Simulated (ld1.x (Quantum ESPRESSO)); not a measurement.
## Which change was made? (Po, TM)

ld1.x (Quantum ESPRESSO) 7.5 input, shortened:

```
&input
   title='Po', zed=84., rel=0, dft='PBE', iswitch=3,
   config='[Xe] 4f14 5d10 6s2 6p4'
 /
 &inputp
   pseudotype=2, tm=.true., lloc=0,
   nlcc=.false.
 /
2
6P  2  1   4.00   0.00  2.00  2.00  0.0
6S  1  0   2.00   0.00  1.90  1.90  0.0
 &test
   configts(1)='6s2 6p4'
 /
```

Cutoffs, loose and tight: the cutoffs (Ry, on a coarse ladder) from which the occupation-weighted sum of valence levels, in a spherical-Bessel basis at the reference potential, stays within 10 and 1 mRy of its value at 400 Ry. They do not see the model core or the augmentation charge, which bear on the density cutoff. Test errors are all-electron minus pseudo excitation energies from the reference, over the configurations 6s2 6p3; 6s2 6p2; 6s2 6p1; 6s1 6p5; 6s2 6p0; 6s0 6p6; 6s2 6p4.3; variants that change the core or the reference have their own tests. The largest error is taken over the tests solved by every variant that gives reliable tests at all, those not shown here included: 6s0 6p6; 6s1 6p5; 6s2 6p2; 6s2 6p3; 6s2 6p4.3.

The base gives: outcome: generated; cutoff, loose: 25 Ry; cutoff, tight: 50 Ry; bound ghosts: none; largest test error (meV): +23.

Problem. After one change the result is: outcome: generated; cutoff, loose: 25 Ry; cutoff, tight: 50 Ry; bound ghosts: s; largest test error (meV): -46. Which change was it?
A. local potential the p channel
B. wave 6s (bound): rc 1.90 bohr becomes 6s (bound): rc 2.80 bohr
C. scalar-relativistic
D. all radii scaled by about 0.73 (s 1.40, p 1.46 bohr)
E. wave 6s (bound): rc 1.90 bohr becomes 6s (bound): rc 1.80 bohr

Solution. A. The others give: scalar-relativistic → outcome: generated; cutoff, loose: 30 Ry; cutoff, tight: 55 Ry; bound ghosts: none; largest test error (meV): +52 | wave 6s (bound): rc 1.90 bohr becomes 6s (bound): rc 2.80 bohr → outcome: generated; cutoff, loose: 25 Ry; cutoff, tight: 50 Ry; bound ghosts: none; largest test error (meV): -1.1 | all radii scaled by about 0.73 (s 1.40, p 1.46 bohr) → outcome: generated; cutoff, loose: 230 Ry; cutoff, tight: over 300 Ry; bound ghosts: p; largest test error (meV): +83 | wave 6s (bound): rc 1.90 bohr becomes 6s (bound): rc 1.80 bohr → outcome: generated; cutoff, loose: 30 Ry; cutoff, tight: 70 Ry; bound ghosts: none; largest test error (meV): +21.

Timing: 6 timed runs behind this needed 0.95 to 1.4 s of wall time each (median 1.1 s), on one thread (processor not recorded).
